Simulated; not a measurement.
Isolated molecules relaxed with PBE0-D4/def2-TZVP; ΔE leaves out vibrations. CBS: MP2 limit from def2 TZ/QZ plus the TZ coupled-cluster correction, frozen cores. DFT in def2-TZVPP. B3LYP here is the variant with VWN-RPA as its local correlation; programs differ in this. Elements past krypton have def2 core potentials. For Sn outer-core shells are correlated without core-valence functions, which leaves a few kJ/mol of doubt a bond. Each species was taken in one conformer, which may not be the lowest.

Reaction (redistribution): `[F][SnH2][O]C(F)(F)F` + `OB[SiH3]` → `O[BH][SnH2][F]` + `FC(F)(F)O[SiH3]`

`[F][SnH2][O]C(F)(F)F`:

Z-matrix (Å, degrees):
```
Sn
O 1 1.988
F 1 1.906 2 103.4
H 1 1.687 2 102.9 3 -111.2
H 1 1.689 2 109.6 3 114.5
C 2 1.317 1 122.6 3 -90.4
F 6 1.348 2 112.3 1 -79.0
F 6 1.328 2 111.0 1 160.8
F 6 1.353 2 112.5 1 40.3
```

`OB[SiH3]`:

Cartesian coordinates in Å:
```
O 0.439 1.161 -1.349
B -0.329 0.217 -0.765
Si 0.190 -0.503 1.057
H 0.117 1.444 -2.210
H -1.313 -0.178 -1.340
H 0.382 -1.980 0.975
H -0.919 -0.263 2.025
H 1.433 0.102 1.607
```

`O[BH][SnH2][F]`:

```xyz
8

O     0.834   -0.145   -1.679
B     0.278   -0.992   -0.811
Sn   -0.488    0.142    0.998
F     0.167    1.802    0.148
H     0.800    0.779   -1.369
H     0.243   -2.161   -1.051
H    -2.146    0.453    1.258
H     0.312    0.123    2.506
```

`FC(F)(F)O[SiH3]`:

```xyz
9

F    -2.007   -0.085   -0.573
C    -1.197    0.448    0.349
F    -0.792    1.637   -0.131
F    -1.917    0.673    1.440
O    -0.175   -0.351    0.632
Si    1.235   -0.530   -0.260
H     2.109    0.645   -0.048
H     0.898   -0.679   -1.695
H     1.846   -1.758    0.287
```

```
             level  ΔE (kJ/mol)  difference from CCSD(T)/CBS
           PBE0-D4        -69.6                          2.2
          B3LYP-D4        -73.3                         -1.5
           ωB97M-V        -76.0                         -4.2
            B2PLYP        -74.0                         -2.2
            r2SCAN        -72.4                         -0.6
              PBE0        -69.6                          2.2
    MP2/def2-QZVPP        -78.6                         -6.8
SCS-MP2/def2-QZVPP        -74.7                         -2.9
      HF/CBS(def2)        -67.9                          3.9
     MP2/CBS(def2)        -78.9                         -7.1
       CCSD(T)/CBS        -71.8                            0
```

Largest T1 diagnostic among the species: 0.015.

From PBE to PBE0 (25 % exact exchange), in def2-TZVPP and without D4, ΔE moves by −3.6 kJ/mol.

CCSD(T)/CBS has its own doubt, a few kJ/mol and more with outer-core shells, so smaller differences from it don't rank the levels.

Wall times of runs on species here (8 to 9 atoms): PBE0-D4/def2-TZVPP single point (4 runs), 1.9 to 6.5 s each on 2 to 4 threads; B3LYP-D4/def2-TZVPP single point (4 runs), 2.6 to 9.5 s each on 2 to 4 threads; wB97M-V/def2-TZVPP single point (4 runs), 8 to 20 s each on 2 to 4 threads; MP2/def2-QZVPP single point (4 runs), 11 to 19 s each on 2 to 4 threads, plus one NVIDIA H100 GPU for one of the runs; CCSD(T)/def2-TZVPP single point (4 runs), 18 s to 3.4 min each on 2 to 4 threads, plus one NVIDIA H100 GPU for one of the runs; PBE0-D4/def2-TZVP vibrational analysis (3 runs), 57 s to 2.3 min each on 2 to 4 threads. They ran on various AMD EPYC and Arm Neoverse processors. The hosts and some GPUs were shared, and the program was a development build.
